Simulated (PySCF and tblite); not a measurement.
Values are calculated unless marked as measured or tabulated.
C9H10O2, numbered as in [CH3:1][O:2][c:3]1[cH:4][cH:5][c:6]([C:7]([CH3:8])=[O:9])[cH:10][cH:11]1.

Conformers came from 90 starts (ETKDG and KDG, MMFF94s, GFN2-xTB); geometries are GFN2-xTB. Energies: PBE0-D3(BJ)/def2-SVP (IEF-PCM, chloroform), with GFN2-xTB thermal terms (modes under about 100 cm⁻¹ blended into free rotors). Symmetry numbers and mirror images are counted. Conformers within 3 kcal/mol (GFN2-xTB free energy) were kept, 5 at most. Couplings: B3LYP/6-31G* with pcJ-1 on H (gas phase; spin-dipole term only for pairs with B, N, F, Si or P). Couplings are for ¹H. H–H couplings come out 0.1 to 0.9 Hz lower than with pcJ-1 on all atoms. (PySCF 2.14, tblite 0.8.)

Torsions listed: C1–O2–C3–C4, C5–C6–C7–O9.

```json
{"conformer": "1", "shape": "0°, 180°", "weight %": "50.5"}
{"conformer": "2", "shape": "180°, 180°", "weight %": "49.5"}
```

Give the couplings in each conformer and the averages at 298.15 K (pairs that fast motion interchanges averaged).


| coupling | pairs | 1 | 2 | average (Hz) |
| --- | --- | --- | --- | --- |
| ²J(H1,H1) | 3 | -11.6 | -11.6 | -11.6 |
| ³J(H4,H5) | 2 | 10.1 | 10.1 | 10.1 |
| ²J(H8,H8) | 3 | -15.3 | -15.4 | -15.3 |


Conformer gaps in def2-SVP on xTB geometries can be 2 kcal/mol too large for S=O, P=O and other polar bonds.

Run time: the run behind this (21 atoms in its input) took 4.6 min of wall time on one thread of Arm Neoverse V2. The host was shared with other jobs, which can slow a run.
